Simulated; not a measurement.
A set of 12 reactions (substitution), with CCSD(T)/CBS values in kJ/mol:

```tsv
reaction	ΔE
`N=C[CH2][GaH][NH2]` + HCl → `[NH2][GaH][CH2]Cl` + `C=N`	58.3
`C[O][SnH]([CH3])[OH]` + `BNC` → `BN(C)C` + `[CH3][SnH]([OH])[OH]`	-42.4
`C=C(Cl)OCC` + `FC1BN1` → `CN1BC1F` + `C=C(Cl)OC`	25.0
`BCCBC` + `[OH][Ti]([F])([Cl])[SeH]` → `C[Se][Ti]([OH])([F])[Cl]` + `BCCB`	35.8
`O=[CH][GaH][F]` + `C#CS` → `C#CSC=O` + `[F][GaH2]`	-30.3
`C=C=C(F)CC` + `N=CCN` → `C/N=C\CN` + `C=C=C(C)F`	38.3
`CSSCF` + `OBO` → `OBOCF` + `CSS`	28.0
`C/N=C/O` + `[NH2][AlH][NH2]` → `C[NH][AlH][NH2]` + `N=CO`	20.0
`N[CH2][GaH][OH]` + `N=C[SiH3]` → `NC/N=C/[SiH3]` + `[OH][GaH2]`	11.9
`C[C@H]1[AlH][Si@@H]1C` + `[F][Hf]([F])([F])[SH]` → `C[S][Hf]([F])([F])[F]` + `C[CH]1[AlH][SiH2]1`	55.8
`NC[SiH2][AlH2]` + `PS` → `NCSP` + `[AlH2][SiH3]`	7.5
`CN1COC1F` + `[OH][SnH2][OH]` → `C[O][SnH2][OH]` + `FC1NCO1`	48.4
```

Gas-phase electronic energies from the program, PBE0-D4/def2-TZVP geometries. CCSD(T)/CBS adds triple-zeta CCSD(T) − MP2 to the extrapolated MP2 energy (def2 sets, frozen cores). This one scheme is used for every species. Double bonds are as drawn, so ΔE can hold a change between cis and trans. DFT in def2-TZVPP. def2 core potentials past Kr. For Ga, Hf, Se, Sn, Ti outer-core shells are correlated without core-valence functions, which leaves a few kJ/mol of doubt a bond. Scalar relativity is left out up to krypton. Each species was taken in one conformer, which may not be the lowest. Close contacts that the SMILES don't draw, and that count in the energies: H···Hf 2.70 Å in `C[S][Hf]([F])([F])[F]`.

(1) Give the mean, mean absolute and largest difference (level minus CCSD(T)/CBS, kJ/mol) for: PBE-D4, r2SCAN-D4, PBE0-D4, ωB97X-V, ωB97M-V, PBE, r2SCAN, PBE0, CCSD/def2-TZVPP, CCSD(T)/def2-TZVPP, HF/def2-QZVPP, MP2/def2-QZVPP, SCS-MP2/def2-QZVPP, MP2/CBS(def2). (Best estimate.)

The largest T1 diagnostic in the set is 0.023, for `[OH][Ti]([F])([Cl])[SeH]` (customary mark 0.02).

CCSD(T)/CBS is a level of theory with its own doubt, and the functionals carry their triple-zeta basis error, so these figures describe this set and don't rank the functionals.

Answers

(1) The calculation gave: 
| level | mean | mean absolute | largest |
| --- | --- | --- | --- |
| PBE-D4 | -3.0 | 4.8 | -14.6 |
| r2SCAN-D4 | -1.9 | 3.6 | -17.5 |
| PBE0-D4 | -1.7 | 3.1 | -9.2 |
| ωB97X-V | -0.8 | 3.0 | 8.4 |
| ωB97M-V | 0.0 | 1.9 | -4.5 |
| PBE | -2.7 | 3.9 | -12.6 |
| r2SCAN | -1.9 | 3.5 | -16.9 |
| PBE0 | -1.5 | 2.8 | -7.4 |
| CCSD/def2-TZVPP | 0.9 | 3.7 | 11.2 |
| CCSD(T)/def2-TZVPP | -0.5 | 1.5 | -5.9 |
| HF/def2-QZVPP | 1.8 | 12.3 | 54.4 |
| MP2/def2-QZVPP | -1.0 | 4.2 | -13.1 |
| SCS-MP2/def2-QZVPP | -1.0 | 1.2 | -4.4 |
| MP2/CBS(def2) | -0.7 | 4.2 | -13.1 |

Wall-clock times of runs on species here (2 to 15 atoms): PBE-D4/def2-TZVPP single point (48 runs), 0.25 to 39 s each on 2 to 4 threads, plus one NVIDIA H100 GPU for 3 of the runs; B97M-V/def2-TZVPP single point (32 runs), 0.7 to 24 s each on 2 to 4 threads; CCSD(T)/def2-QZVPP single point (10 runs), 0.95 s to 9.2 min each on 2 to 4 threads, plus one NVIDIA H100 GPU for 4 of the runs; PBE0-D4/def2-TZVP vibrational analysis (31 runs), 1.5 s to 9.2 min each on 2 to 4 threads. They ran on various AMD EPYC, Arm Neoverse and Intel Xeon processors (where recorded). Some hosts and some GPUs were shared, and the program was a development build.
